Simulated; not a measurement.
Values are calculated unless marked as measured or tabulated.
Bh+, 106 electrons, occupied as [Rn] 5f14 6d3 7s2 7p1 (not the ground configuration). Level of theory: Dirac Kohn-Sham, BLYP, spin-unpolarised, spherical densities, finite nucleus; open shells fill j = l - 1/2 first; Fermi nuclear charge, rms radius 5.97 fm (estimated from 0.836 A^(1/3) + 0.57 fm) (a radial shooting solver on a logarithmic mesh with Libxc functionals).

Spin-orbit splittings of the eigenvalues, e(l+1/2) - e(l-1/2), with zeta = 2 splitting/(2l+1) and mean radii in bohr:

shell  occ.  splitting (eV)  zeta (eV)  <r> j=l-1/2  <r> j=l+1/2
2p        6            8392       5595      0.03454      0.04705
3p        6            2008       1338       0.1074       0.1297
3d       10           362.4      145.0       0.1108       0.1171
4p        6           561.1      374.1       0.2446       0.2860
4d       10           94.88      37.95       0.2780       0.2894
4f       14           27.35      7.814       0.2696       0.2749
5p        6           154.4      102.9       0.5078       0.5919
5d       10           22.36      8.942       0.6345       0.6614
5f       14           4.090      1.169       0.8208       0.8428
6p        6           27.92      18.61        1.144        1.392
6d        3           1.953     0.7810        1.933        2.068
7p        1           2.711      1.808        3.223        3.985

The run behind this took 0.31 s of wall time on one thread of Intel Xeon Platinum 8259CL. The host was shared, so the time is rough.
